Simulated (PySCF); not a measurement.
From one molecule to another.

First species: C4H10ClPSi2.
InChI=1S/C4H10ClPSi2/c1-4(5)8(6)3-2-7/h4,8H,6H2,1,7H3/t4-,8-/m0/s1

Second species: C6H11FSi2.
Numbering: `[CH2:1]=[CH:2][C@@H:3]1[SiH2:4][CH:5]=[CH:6][SiH2:7][C@@H:8]1[F:9]` (hydrogens: H10, H11 on C1; H12 on C2; H13 on C3; H14, H15 on Si4; H16 on C5; H17 on C6; H18, H19 on Si7; H20 on C8)

Geometry (GFN2-xTB, Å), atoms numbered from 1 in this order:
```xyz
20
C6H11FSi2 angstrom
C     -3.0084   -0.7135    0.8644
C     -2.0395   -0.6908   -0.0333
C     -0.6420   -0.2526    0.2351
Si    -0.3535    1.4865   -0.5171
C      1.4729    1.8946   -0.2882
C      2.4332    1.0112   -0.0129
Si     2.1748   -0.8396    0.2038
C      0.3765   -1.2341   -0.3361
F      0.3278   -1.1807   -1.7326
H     -4.0106   -1.0208    0.6188
H     -2.8364   -0.4188    1.8874
H     -2.2331   -0.9898   -1.0553
H     -0.4806   -0.2060    1.3167
H     -0.7052    1.5012   -1.9385
H     -1.1763    2.4492    0.2273
H      1.7446    2.9389   -0.4067
H      3.4552    1.3642    0.0925
H      3.0925   -1.5937   -0.6530
H      2.3113   -1.2288    1.6143
H      0.0916   -2.2657   -0.0896
```

Levels: PBE0/pcSseg-1 for HOMO energy, LUMO energy and HOMO–LUMO gap. Geometries: GFN2-xTB. Each structure is a single optimised conformer of the isolated species, non-relativistic unless stated; the electronic structure was computed with PySCF and density fitting.

Dipoles, sizes and rotational constants follow the conformer. The torsions of the flexible species, by atom-mapped SMILES:
- `[CH3:1][C@@H:2]([Cl:3])[Si@@H:4]([PH2:5])[C:6]#[C:7][SiH3:8]`: C1–C2–Si4–P5 -52°, H–P5–Si4–C2 -80°, H–P5–Si4–C2 -173°

The conformers of `C=C[C@@H]1[SiH2]C=C[SiH2][C@@H]1F` aren't listed.

Values for the first species:

```
HOMO energy   : -7.65 eV
LUMO energy   : -0.93 eV
HOMO–LUMO gap : 6.72 eV
```

Question: Estimate the same properties for the second species, and the change in each.

Answer: 
| property | first | second | second less first |
| --- | --- | --- | --- |
| HOMO energy | -7.65 eV | -7.26 eV | +0.39 eV |
| LUMO energy | -0.93 eV | -0.86 eV | +0.07 eV |
| HOMO–LUMO gap | 6.72 eV | 6.40 eV | -0.32 eV |

Of two timed runs behind this (PBE0/pcSseg-1 NMR shielding; inputs of 18 to 20 atoms), the shorter needed 47 s of wall time and the longer 64 s, on one thread of Arm Neoverse V1. The hosts were shared with other jobs, which can slow a run.
